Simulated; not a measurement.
Coulomb parameter of the 6d shell of neutral copernicium in the model configuration [Rn] 5f14 6d8 7s2 7p2, as a second difference U = [E(n + 0.5) + E(n - 0.5) - 2 E(n)] / (0.5)^2 with all orbitals relaxed. "Bare": the charge of the atom changes with n. "Screened": the 7p shell takes up the change at fixed total charge, which measures U(6d,6d) + U(7p,7p) - 2 U(6d,7p). All-electron calculation, Dirac Kohn-Sham, PBE, spin-unpolarised, spherical densities, finite nucleus; open shells are shared between the two j in proportion to 2j + 1; Fermi nuclear charge, rms radius 6.07 fm (estimated from 0.836 A^(1/3) + 0.57 fm). Program: a radial shooting solver on a logarithmic mesh with Libxc functionals.

case                       configuration  E - E(n) (eV)
start              [Rn] 5f14 6d8 7s2 7p2          0.000
bare +0.5        [Rn] 5f14 6d8.5 7s2 7p2         -6.295
bare -0.5        [Rn] 5f14 6d7.5 7s2 7p2          8.588
screened +0.5  [Rn] 5f14 6d8.5 7s2 7p1.5         -5.266
screened -0.5  [Rn] 5f14 6d7.5 7s2 7p2.5          5.760

U(bare) = 9.170 eV, U(screened by 7p) = 1.975 eV, against the Slater integral F0(6d,6d) = 14.456 eV with frozen orbitals. The step up makes a negative ion, whose loosely bound charge lowers the bare value.

Time and hardware: 5 timed runs behind this needed 0.2 to 0.24 s of wall time each (median 0.21 s), on one thread (processor not recorded).
